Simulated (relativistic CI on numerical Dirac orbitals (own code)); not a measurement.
**Bk72+: sensitivity of the levels to the model**

Base calculation: Dirac-Coulomb-Breit CI, orbitals from a KLI potential per configuration, QED by a radiative potential, unscaled Slater integrals.

Configurations in the expansion (outside the closed core [Ne]): 3s²3p⁶3d⁷, 3s²3p⁵3d⁸, 3s²3p⁴3d⁹, 3s3p⁶3d⁸, 3p⁶3d⁹, 3s3p⁵3d⁹, 3s²3p⁶3d⁶4s, 3s²3p⁶3d⁶4p, 3s²3p⁴3d⁸4s, 3s²3p⁶3d⁶4d, 3s²3p⁵3d⁷4s, 3s²3p⁴3d⁸4p, 3s²3p⁶3d⁶4f, 3s²3p⁵3d⁷4p, 3s²3p⁶3d⁵4s², 3s3p⁶3d⁷4s. Levels of other configurations are missing.

Variants: (1) valence Slater integrals scaled by 0.9; (2) Breit term removed; (3) only the first 3 configurations. Shifts of the energy above 3s²3p⁶3d⁷ ⁴F9/2, in eV, for the lowest level and the first level of each name with at least 55 % of one term (blank where a level changes its place among those of its configuration and J or its character, or is not in the variant):

```tsv
Level	Base	Δ(1)	Δ(2)	Δ(3)
3s²3p⁶3d⁷ ⁴F9/2	0.00	0.00	0.00	0.00
3s²3p⁶3d⁷ ⁴F7/2	245.31	+0.55	+2.97	-0.13
3s²3p⁶3d⁷ ²H11/2	264.48	-1.84	+7.12	-0.17
3s²3p⁶3d⁷ ²F7/2	277.00	-2.65	+4.11	+0.05
3s²3p⁶3d⁷ ²F5/2	282.17	-3.13	+2.58	+0.06
3s²3p⁶3d⁷ ²D3/2	310.12	-5.55	+0.59	+0.11
3s²3p⁶3d⁷ ⁴F5/2	499.82	+0.15	+6.29	-0.16
3s²3p⁶3d⁷ ²H9/2	511.07	-1.35	+10.03	-0.22
3s²3p⁵3d⁸ ⁴G°11/2	740.51	+3.47	+7.59	-0.25
3s²3p⁵3d⁸ ²D°5/2	757.74	+2.01	+4.96	+0.44
3s²3p⁵3d⁸ ⁴F°9/2	767.17	+0.85	+6.85	+0.41
3s²3p⁵3d⁸ ²P°1/2	785.74	-0.66	+4.29	+0.60
3s²3p⁵3d⁸ ²P°3/2	807.45	-2.60	+2.52	+1.12
3s²3p⁵3d⁸ ⁴G°9/2	996.34	+2.30	+11.13	-0.09
3s²3p⁵3d⁸ ²H°11/2	1023.98	-0.84	+13.40	-0.10
3s²3p⁵3d⁸ ²G°9/2	1053.09	-3.36	+12.52	+0.43
3s²3p⁵3d⁸ ²F°5/2	1071.77	-4.94		+1.64
3s²3p⁵3d⁸ ⁴D°1/2	1283.36	-1.75	+13.35	+1.15
3s²3p⁴3d⁹ ⁴F9/2	1534.86	+2.27	+13.09	-0.28
3s²3p⁴3d⁹ ²P1/2	1549.57	+1.13	+11.12	+0.11
3s²3p⁴3d⁹ ²D5/2	1576.43	-1.59	+10.47	+0.13
3s²3p⁴3d⁹ ⁴P1/2	1815.61	-1.32	+15.58	+0.25
```

At this charge energies of transitions that change n are usually good to better than 1 %, and those within a shell (Δn = 0) to a few per cent.

Ionisation energy from the two ground configurations alone: base 9052.25 eV; Breit term removed 9058.99 eV. The NIST ASD value (theoretical) is 9050 eV.

LS names give the leading component of a level, which can be under half, so a name can repeat, a term be missing and a line seem to break the LS rules.

Cost: 4 timed runs behind this took 0.18 to 1 s of wall time each, on one thread (processor not recorded).
